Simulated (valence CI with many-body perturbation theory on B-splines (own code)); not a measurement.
Th XXV: what each term of the Hamiltonian does

Computed by valence CI with perturbative core correlation (CI+MBPT): six valence electrons over a frozen Dirac-Fock core [Kr] 4d10 4f14, a basis of 9 s, 9 p, 8 d, 6 f, 3 g, 1 h functions for each j, with the one-electron correlation potential Σ1, the two-electron term Σ2, the three-electron term Σ3, Breit, model QED; selected CI, second order for the rest, scaled by the run's own slope (own B-spline code, finite nucleus).

No measured levels were compared; by estimate levels hold to about 250 cm⁻¹ or 0.2 % of their energy and the worst to 1 %, as in measured heavy ions of charge 2 to 7; those with d or f electrons hold less well. Among the levels kept, up to 290 cm⁻¹ of a level comes from second order outside the variational space, and about a tenth of that is noise between levels of different J, which matters for small intervals. The list stops below the first excitations out of the core.

Each rung adds one term. CI alone is the Dirac-Coulomb CI over the frozen core; QED comes last and gives the full result, which names the levels. Energies are above (5s^2 5p1/2^2 5p3/2^2) J=2 on the same rung, in eV.

Levels are named by their leading jj configuration (3d3/2^4 stands for four electrons in 3d with j = 3/2), which in mixed levels can hold well under half, so a name can repeat and another be missing.

```
                         Level  CI alone    + Σ1    + Σ2    + Σ3  + Breit    Full
    (5s^2 5p1/2^2 5p3/2^2) J=0      5.30    5.31    5.13    5.10     5.12    5.12
      (5s^2 5p1/2 5p3/2^3) J=1     55.38   56.00   56.52   56.55    55.95   55.98
      (5s^2 5p1/2 5p3/2^3) J=2     58.07   58.69   59.13   59.14    58.53   58.56
(5s^2 5p1/2^2 5p3/2 5d3/2) J=2     95.19   95.59   95.85   95.86    95.68   95.55
(5s^2 5p1/2^2 5p3/2 5d3/2) J=1     96.77   97.18   97.37   97.38    97.20   97.07
(5s^2 5p1/2^2 5p3/2 5d3/2) J=0     96.83   97.24   97.39   97.40    97.24   97.12
(5s^2 5p1/2^2 5p3/2 5d3/2) J=3     97.34   97.75   97.97   97.97    97.78   97.66
(5s^2 5p1/2^2 5p3/2 5d5/2) J=4    106.24  106.75  107.00  107.02   106.68  106.58
(5s^2 5p1/2^2 5p3/2 5d5/2) J=2    106.35  106.90  107.26  107.29   106.97  106.80
(5s^2 5p1/2^2 5p3/2 5d5/2) J=3    114.66  115.20  114.65  114.65   114.30  114.20
(5s^2 5p1/2^2 5p3/2 5d5/2) J=1    115.94  116.49  116.20  116.18   115.84  115.72
            (5s^2 5p3/2^4) J=0    115.65  116.89  117.79  117.80   116.60  116.67
      (5s 5p1/2^2 5p3/2^3) J=2    121.44  122.13  122.18  122.20   121.95  121.49
```

Q: How does the ionisation energy move along the ladder, and which term matters most?

A: CI alone 693.38, + Σ1 695.47, + Σ2 696.37, + Σ3 696.12, + Breit 695.61, + QED 695.55 eV. The largest step is Σ1, 2.08 eV. NIST lists 720 ± 40 eV (theoretical).

The run behind this took 7.6 min on one thread of Intel Xeon at 2.3 GHz. The host was shared, so the time is rough.
